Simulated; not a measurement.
# Errors in the atomisation enthalpy at 298 K

10 molecules without hydrogen; the atomisation enthalpy at 298 K in kJ/mol, computed less measured. Shapes, held fixed at every level: PBE0-D4/def2-TZVP. Flexible molecules stand in one conformer, not always the lowest. Thermal terms are harmonic and unscaled (PBE0-D4/def2-TZVP); the spin-orbit lowering of the free atoms is taken from their spectra. Programs: an electronic-structure code. Measured values: Active Thermochemical Tables, CRC Handbook of Chemistry and Physics, NIST-JANAF tables.

Levels: A = PBE-D4/def2-TZVPP; B = B3LYP-D4/def2-TZVPP; C = wB97X-V/def2-TZVPP.

```tsv
molecule	from tabulated heats	A	B	C
AlClF2 (SMILES [F][Al]([F])[Cl])	1609	-1	-42	-13
AsBr3 (arsenous tribromide)	768	+63	-6	-6
BClF2 (chlorodifluoroborane)	1736	+60	-15	-2
BI3 (boron triiodide)	819	+104	+19	+25
C2N2 (bisisocyanide)	1766	+171	+30	+14
PF3 (phosphorus trifluoride)	1513	+43	-25	+3
CBr2Cl2 (dibromodichloromethane)	1180	+88	-49	-17
CBrF3 (bromofluoroform)	1719	+117	-27	+6
P4S3 (tetraphosphorus trisulfide)	2248	+142	-53	+1
S8 (cyclooctasulfur)	2115	+266	-2	+28
```

Problem. Which level does best on this set, which worst, and which err to one side?

Solution. 
```json
{"level": "PBE-D4/def2-TZVPP", "kind": "GGA", "mean error": "+105.3", "mean absolute error": "105.5", "worst case": "S8"}
{"level": "B3LYP-D4/def2-TZVPP", "kind": "global hybrid", "mean error": "-17.0", "mean absolute error": "26.8", "worst case": "P4S3"}
{"level": "wB97X-V/def2-TZVPP", "kind": "range-separated hybrid", "mean error": "+3.9", "mean absolute error": "11.5", "worst case": "S8"}
```

On this set wB97X-V/def2-TZVPP has the smallest mean absolute error and PBE-D4/def2-TZVPP the largest. PBE-D4/def2-TZVPP is too high in 9 of 10; B3LYP-D4/def2-TZVPP is too low in 8 of 10. The heats of AlClF2 (SMILES [F][Al]([F])[Cl]), AsBr3 (arsenous tribromide) come from older tables and can be uncertain by 10 kJ/mol or more. The molecules' own spin-orbit lowering is left out, so errors for iodides read a little too negative. Heats of the atoms come from ATcT where it has them, that of boron, 570 kJ/mol, from recent work. The tabulated values of BClF2, BI3, P4S3 are in doubt (older tables, estimates, or at odds with other calculations) and kept here. Over the 7 molecules whose values aren't doubted the mean absolute errors are A 107.0; B 25.9; C 12.4. For atoms past krypton def2 sets carry core potentials with scalar relativity. Relativity is left out for As, Br. The set is small.

Wall time of the runs with 4 to 8 atoms in the input: PBE-D4/def2-TZVPP single point (10 runs), 0.55 to 11 s each on 2 to 4 threads, plus one NVIDIA H100 GPU for 2 of the runs; B3LYP-D4/def2-TZVPP single point (10 runs), 0.75 to 27 s each on 2 to 4 threads, plus one NVIDIA H100 GPU for 2 of the runs; wB97X-V/def2-TZVPP single point (10 runs), 1.6 to 19 s each on 2 to 4 threads, plus one NVIDIA H100 GPU for 2 of the runs; PBE0-D4/def2-TZVP vibrational analysis (10 runs), 6.5 to 98 s each on 2 to 4 threads, plus one NVIDIA H100 GPU for 2 of the runs. They ran on 2 to 4 threads of various AMD EPYC, Arm Neoverse and Intel Xeon processors (where recorded), plus one NVIDIA H100 GPU for 8 of the runs. This isn't a like-for-like benchmark. Some hosts and some GPUs were shared, and the program was a development build.
